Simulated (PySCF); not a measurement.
Geometry:
```
atom   x (Å)   y (Å)   z (Å)
 Au1  -0.006   0.005  -0.735
  C2   0.005  -0.001   1.125
  O3   0.016  -0.011   2.257
  F4  -0.014   0.006  -2.647
```

Geometry: PBE0-D3(BJ)/def2-SVP; GIAO shifts from PySCF 2.14.0 with density-fitted response routines, gas phase, scalar relativity only through the core potential, averaged over equivalent atoms.

At B3LYP/pcSseg-1 (def2-TZVP on Au) (91 basis functions, 6.1 s wall time on 1 thread of an x86-64 server CPU, shared host):
```tsv
atoms	δ (ppm)
C2	173.6
O3	358.2
F4	-194.2
```

References, each an isolated molecule treated in the same way: 13C (σref 179.24) vs TMS; 17O (σref 334.04) against H2O; CFCl3 for 19F (σref 171.94).

Estimate the result of repeating the calculation with PBE0/pcSseg-1 (def2-TZVP on Au).

Answers


| atoms | δ at PBE0/pcSseg-1 (def2-TZVP on Au) | change |
| --- | --- | --- |
| C2 | 175.0 | +1.4 |
| O3 | 358.2 | +0.0 |
| F4 | -201.6 | -7.4 |

Referencing at the same level of theory: TMS for 13C (σref 184.41); 17O (σref 334.56) vs H2O; CFCl3 for 19F (σref 177.25).

The largest change is at F4 (fluorine bonded to Au). Cost: 91 basis functions, 5.3 s wall time on 1 thread of an x86-64 server CPU, shared host.

Au is described by an effective core potential, so it has no shielding of its own here; spin–orbit effects on the atoms bonded to it, which can be large, are absent, and the values of these neighbours are rough. Unscaled 19F shifts against computed CFCl3 carry errors that often reach 10 to 50 ppm. Unscaled 17O shifts of doubly bonded oxygen tend to come out too high, by tens of ppm or more. Experimental scales use liquid or dissolved standards, which lie at an offset from isolated H2O (liquid H2O: subtract about 36 ppm).
